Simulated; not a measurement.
## A basis-limit estimate, worked out

An elementary step of CH3BClF, singlet (CH₃BClF ([CH3][B]([F])[Cl]) → CH₂BCl ([CH2][B][Cl]) + HF; bonds formed: F2–H4; bonds broken: B1–F2, C3–H4). “Start” is the structure reached by relaxing down from the saddle towards the reactants; PBE0-D4/def2-TZVP structures. The saddle:

B1  (0.350, 0.249, 0.545)
F2  (0.470, -1.473, 0.578)
C3  (-0.574, 0.399, -0.523)
H4  (0.234, -1.131, -0.365)
Cl5  (1.544, 0.929, 1.562)
H6  (-0.630, 1.317, -1.096)
H7  (-1.394, -0.291, -0.702)
(Å)

Computed with an electronic-structure code (basis: def2-TZVPP and def2-QZVPP); correlated methods freeze the cores.

Energies in eV:

| quantity | saddle | start |
| --- | --- | --- |
| Hartree–Fock, triple zeta (X = 3) | -16959.93568 | -16964.62962 |
| Hartree–Fock, quadruple zeta (X = 4) | -16960.47784 | -16965.17546 |
| MP2 correlation, X = 3 | -20.00447 | -19.30269 |
| MP2 correlation, X = 4 | -21.67503 | -20.96784 |
| CCSD(T) correlation, X = 3 | -21.61598 | -20.94858 |

(1) Work out the barrier at the basis limit: extrapolate Hartree–Fock as E(X) = E∞ + A exp(−7.88 √X) and the MP2 correlation as E(X) = E∞ + B X^−2.97 (the exponents that Neese and Valeev fitted for def2-TZVPP and QZVPP), then add CCSD(T) − MP2 in triple zeta.

No T1 diagnostic of these runs exceeds 0.013.

## Answers

(1) Each step is linear, so take the differences first (saddle − start): Hartree–Fock 4.69394 (X = 3) and 4.69762 (X = 4); MP2 correlation -0.70178 and -0.70719; CCSD(T) correlation -0.66740.
Two points give E∞ = E(4) + w [E(4) − E(3)], with w = 1/(exp(7.88 (2 − √3)) − 1) = 0.1377 for Hartree–Fock and w = 1/((4/3)^2.97 − 1) = 0.7407 for the correlation.
Hartree–Fock: 4.69762 + 0.1377 × 0.00368 = 4.6981 eV.
MP2 correlation: -0.70719 + 0.7407 × (-0.00541) = -0.7112 eV.
CCSD(T) − MP2: -0.66740 − (-0.70178) = 0.0344 eV.
Sum: 4.6981 + (-0.7112) + 0.0344 = 4.0213 eV, or 92.73 kcal/mol. Plain CCSD(T) in triple zeta gives 4.0265 eV, so the larger basis shifts the result by -0.0052 eV.

Labels in which every atom is bracketed show which atoms are joined, not bond orders.

For scale, one of the runs: CCSD(T)/def2-TZVPP, 177 basis functions, launched by `dft run in.yaml --threads 2 --pin off --events-out ev --progress --plain --max-ram 4352MiB`. Hardware: 2 CPU threads of an Intel Xeon Platinum 8259CL, shared host. Wall time 40 s; peak host memory 1.7 GiB.
